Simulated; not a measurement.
Input:

```yaml
crystal:
  periodic: [false, false, false]
  atoms:
    - { symbol: B, position_ang: [0.042862, 0.524914, -0.264065] }
    - { symbol: H, position_ang: [-0.091163, -0.218217, 2.019462] }
    - { symbol: O, position_ang: [1.210717, -0.172338, -0.383533] }
    - { symbol: H, position_ang: [1.122304, -1.048161, -0.751392] }
    - { symbol: O, position_ang: [-1.202523, 0.060038, -0.581653] }
    - { symbol: H, position_ang: [-1.231824, -0.830297, -0.922677] }
    - { symbol: "N", position_ang: [0.128958, 1.915903, 0.215118] }
    - { symbol: H, position_ang: [0.955129, 2.240384, 0.677771] }
    - { symbol: H, position_ang: [-0.710764, 2.408026, 0.44794] }
    - { symbol: H, position_ang: [-0.094897, 0.483848, 1.963929] }
basis:
  gaussian: { orbitals: "6-31G*" }
hamiltonian:
  xc: { name: BHLYP }
  dispersion: d4
relax:
  f_tol: 0.03
  max_steps: 50
output:
  orbitals: {}
```

Command:

```bash
$ dft run input.yaml --threads 1 --pin off --max-ram 2048MiB --backend cpu --events-out ev --progress --plain --runs-dir out
```

Hardware: 1 thread of Arm Neoverse V2, on a shared host.

Q: Roughly how long does this run take, and how much memory?

A: 44 s, with a peak of 0.14 GiB, for 18 ionic steps.
